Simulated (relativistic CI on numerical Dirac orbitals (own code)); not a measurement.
Level scheme of Og104+

Computed by Dirac-Coulomb-Breit CI, KLI orbitals optimised for each configuration, model QED (radiative potential, 1s self-energy scaled to tabulated hydrogen-like ionisation energies up to Z = 110 and extrapolated), unscaled Slater integrals (own radial code, finite nucleus).

CI space (outside the closed core [Ne]): 3s2.3p2, 3s2.3p.3d, 3s.3p3, 3s2.3d2, 3p4, 3s.3p2.3d, 3p2.3d2, 3s.3p.3d2, 3p3.3d, 3s2.3d.4s, 3s2.3p.4s, 3s2.3d.4p, 3s2.3p.4p, 3s.3p.3d.4s, 3s2.3p.4d, 3s2.3p.4f, 3p3.4s, 3s.3p.3d.4p, 3s.3p2.4s, 3p3.4p, 3s2.4s2, 3s.3p2.4p, 3p2.3d.4s, 3s2.3p.5s, 3s2.4s.4p, 3s.3p2.4d, 3p2.3d.4p, 3s2.3p.5p, 3s.3p2.4f, 3s2.3p.5d, 3s2.4p2, 3s2.3p.5f, 3s2.3p.5g, 3s.3p.4s2, 3s2.3p.6s, 3s.3p.4s.4p. Levels of other configurations are missing.

The lowest level is 3s2.3p2 3P_0, with 67 % of that term; Hund's rules for 3s2.3p2 give 3P with J = 0, in agreement.

```tsv
No.	Configuration	Term	J	E (eV)	%	Next component (%)	jj configuration (%)
1	3s2.3p2	3P	0	0.00	67	33 1S	3p1/2^2 (100)
2	3s2.3p2	3P	1	4077.09	100		3p1/2 3p3/2 (100)
3	3s2.3p2	1D	2	4089.58	66	34 3P	3p1/2 3p3/2 (100)
4	3s.3p3(2P°)	3P°	2	4404.30	49	23 5S°	3s 3p3/2 (98)
5	3s.3p3(2P°)	1P°	1	4447.33	26	23 3D°	3s 3p3/2 (79)
6	3s2.3p.3d	3F°	2	4470.70	74	20 1D°	3p1/2 3d3/2 (99)
7	3s2.3p.3d	3D°	1	4570.51	40	26 1P°	3p1/2 3d3/2 (79)
8	3s.3p2(1S)<2S>.3d	3D	1	4809.58	49	32 5F	3s 3p1/2^2 3d3/2 (100)
9	3s.3p2(1S)<2S>.3d	3D	2	4824.91	30	18 3F	3s 3p1/2^2 3d3/2 (100)
10	3s2.3p.3d	3P°	2	5200.12	48	35 3D°	3p1/2 3d5/2 (100)
11	3s2.3p.3d	3F°	3	5205.83	46	32 1F°	3p1/2 3d5/2 (100)
12	3s.3p2(1S)<2S>.3d	3D	3	5529.00	40	16 5D	3s 3p1/2^2 3d5/2 (100)
13	3s.3p2(1S)<2S>.3d	3D	2	5559.20	27	24 3F	3s 3p1/2^2 3d5/2 (100)
14	3s2.3p2	3P	2	8190.35	66	33 1D	3p3/2^2 (99)
15	3s2.3p2	1S	0	8227.74	66	33 3P	3p3/2^2 (99)
16	3s.3p3(2D°)	3D°	2	8460.32	50	45 5S°	3s 3p1/2 3p3/2^2 (96)
17	3s.3p3(2D°)	3D°	3	8495.82	97	2 3s2.3p.3d 3F°	3s 3p1/2 3p3/2^2 (97)
18	3s.3p3(2P°)	3P°	0	8512.56	84	16 3s2.3p.3d 3P°	3s 3p1/2 3p3/2^2 (84)
19	3s.3p3(2D°)	1D°	2	8538.40	54	15 3s2.3p.3d 3D°	3s 3p1/2 3p3/2^2 (70)
20	3s.3p3(2P°)	3P°	1	8543.47	26	21 3S°	3s 3p1/2 3p3/2^2 (78)
21	3s.3p3(2P°)	3P°	1	8566.47	34	27 3S°	3s 3p1/2 3p3/2^2 (99)
22	3s2.3p.3d	3F°	3	8625.66	51	38 1F°	3p3/2 3d3/2 (96)
23	3s2.3p.3d	3D°	2	8643.72	36	22 3s.3p3 1D°	3p3/2 3d3/2 (66)
24	3s2.3p.3d	3P°	1	8644.82	42	31 3D°	3p3/2 3d3/2 (77)
25	3s2.3p.3d	3P°	0	8646.58	83	16 3s.3p3 3P°	3p3/2 3d3/2 (83)
26	3s.3p2(3P)<4P>.3d	5F	2	8831.89	33	21 3F	3s 3p1/2 3p3/2 3d3/2 (84)
27	3s.3p2(3P)<4P>.3d	5D	0	8842.46	76	17 3P	3s 3p1/2 3p3/2 3d3/2 (96)
28	3s.3p2(3P)<4P>.3d	5D	1	8846.17	47	24 5F	3s 3p1/2 3p3/2 3d3/2 (100)
29	3s.3p2(3P)<4P>.3d	5F	3	8856.37	38	36 3F	3s 3p1/2 3p3/2 3d3/2 (100)
30	3p4	3P	2	8880.63	37	18 1D	3p3/2^2 (55)
31	3s.3p2(1D)<2D>.3d	3G	4	8888.07	34	27 3F	3s 3p1/2 3p3/2 3d3/2 (100)
32	3p4	1S	0	8909.74	43	22 3P	3p3/2^2 (65)
33	3s.3p2(3P)<2P>.3d	3F	2	8914.44	52	12 3P	3s 3p1/2 3p3/2 3d3/2 (88)
34	3s.3p2(1D)<2D>.3d	3G	3	8930.85	31	29 1F	3s 3p1/2 3p3/2 3d3/2 (100)
35	3s.3p2(3P)<2P>.3d	3D	1	8943.02	39	18 1P	3s 3p1/2 3p3/2 3d3/2 (100)
36	3s.3p2(3P)<4P>.3d	3D	3	8946.89	29	26 3F	3s 3p1/2 3p3/2 3d3/2 (100)
37	3s.3p2(1D)<2D>.3d	3P	1	8949.95	30	29 5P	3s 3p1/2 3p3/2 3d3/2 (100)
38	3s.3p2(1D)<2D>.3d	3D	2	8957.47	28	14 3P	3s 3p1/2 3p3/2 3d3/2 (86)
39	3s.3p2(3P)<2P>.3d	3F	2	9001.08	22	16 3s2.3d2 3F	3s 3p1/2 3p3/2 3d3/2 (63)
40	3s.3p2(1D)<2D>.3d	3D	1	9007.50	33	29 1P	3s 3p1/2 3p3/2 3d3/2 (100)
41	3s.3p2(1D)<2D>.3d	3P	0	9015.41	35	18 3s2.3d2 3P	3s 3p1/2 3p3/2 3d3/2 (43)
42	3s2.3d2	3F	2	9085.95	43	17 1D	3d3/2^2 (62)
43	3s2.3d2	3P	0	9135.91	42	25 1S	3d3/2^2 (67)
44	3s.3p<3P°>.3d2(3F)	5G°	2	9234.68	22	19 3F°	3s 3p1/2 3d3/2^2 (54)
45	3p3(2P°).3d	3P°	0	9267.08	50	17 5D°	3p3/2 3d3/2 (75)
46	3s2.3p.3d	3F°	4	9272.42	99		3p3/2 3d5/2 (99)
47	3p3(2P°).3d	3F°	3	9274.85	17	15 1F°	3p3/2 3d3/2 (63)
48	3s.3p<3P°>.3d2(3F)	5G°	2	9278.93	29	22 3F°	3s 3p1/2 3d3/2^2 (58)
49	3p3(2P°).3d	3D°	1	9279.32	32	24 3P°	3p3/2 3d3/2 (88)
50	3s2.3p.3d	1D°	2	9293.01	45	42 3P°	3p3/2 3d5/2 (99)
51	3s.3p<1P°>.3d2(3F)	3G°	3	9308.78	17	14 3F°	3s 3p1/2 3d3/2^2 (63)
52	3s2.3p.3d	3D°	3	9325.02	68	28 1F°	3p3/2 3d5/2 (98)
53	3s2.3p.3d	1P°	1	9347.60	60	28 3P°	3p3/2 3d5/2 (99)
54	3s.3p<3P°>.3d2(1S)	3P°	0	9369.58	42	30 5D°	3s 3p1/2 3d3/2^2 (76)
55	3s.3p<1P°>.3d2(3F)	3D°	1	9374.20	33	19 5F°	3s 3p1/2 3d3/2^2 (99)
56	3s.3p.3d2	3D°	1	9386.98	25	22 3P°	3s 3p1/2 3d3/2^2 (89)
57	3s.3p<3P°>.3d2(3F)	3D°	2	9395.49	26	14 3F°	3s 3p1/2 3d3/2^2 (87)
58	3s.3p2(3P)<4P>.3d	5D	4	9533.36	46	34 5F	3s 3p1/2 3p3/2 3d5/2 (100)
59	3s.3p2(1D)<2D>.3d	3G	5	9572.55	66	34 5F	3s 3p1/2 3p3/2 3d5/2 (100)
60	3s.3p2(3P)<4P>.3d	3P	2	9572.72	34	17 5P	3s 3p1/2 3p3/2 3d5/2 (98)
61	3s.3p2(3P)<4P>.3d	5P	3	9589.31	37	35 3F	3s 3p1/2 3p3/2 3d5/2 (99)
62	3s.3p2(1D)<2D>.3d	3D	3	9607.30	61	12 1F	3s 3p1/2 3p3/2 3d5/2 (97)
63	3s.3p2(3P)<4P>.3d	3P	1	9616.18	31	29 3D	3s 3p1/2 3p3/2 3d5/2 (100)
64	3s.3p2(1D)<2D>.3d	3F	4	9617.26	47	29 1G	3s 3p1/2 3p3/2 3d5/2 (98)
65	3s.3p2(1D)<2D>.3d	1D	2	9624.53	34	22 3P	3s 3p1/2 3p3/2 3d5/2 (98)
66	3s.3p2(3P)<2P>.3d	3D	3	9635.70	39	21 3F	3s 3p1/2 3p3/2 3d5/2 (89)
67	3s.3p2(3P)<2P>.3d	3F	4	9637.42	53	22 3G	3s 3p1/2 3p3/2 3d5/2 (88)
68	3s.3p2(1D)<2D>.3d	3D	1	9643.61	30	27 3P	3s 3p1/2 3p3/2 3d5/2 (88)
69	3p2(1S).3d2(3F)	3F	2	9660.71	40	20 5G	3p1/2^2 3d3/2^2 (97)
70	3s.3p2(3P)<2P>.3d	3P	2	9667.67	25	19 3D	3s 3p1/2 3p3/2 3d5/2 (80)
```

Energies count from the lowest computed level; ° marks odd parity. Percentages are summed over parent terms; the parents shown are those of the largest component, closed shells are left out there, and <> holds an intermediate term. Filled j subshells are mostly left out of the jj labels.

The mean weight of the leading LS term, summed over parents, in these 70 levels is 45 %, and that of the leading jj configuration (from the same eigenvectors) 88 %, so jj coupling describes them better and the LS labels are nominal.

At this charge energies of transitions that change n are usually good to better than 1 %, and those within a shell (Δn = 0) to a few per cent.

LS names give the leading component of a level, which can be under half, so a name can repeat, a term be missing and a line seem to break the LS rules.

The run behind this took 2.6 s (wall time) on one thread (processor not recorded).
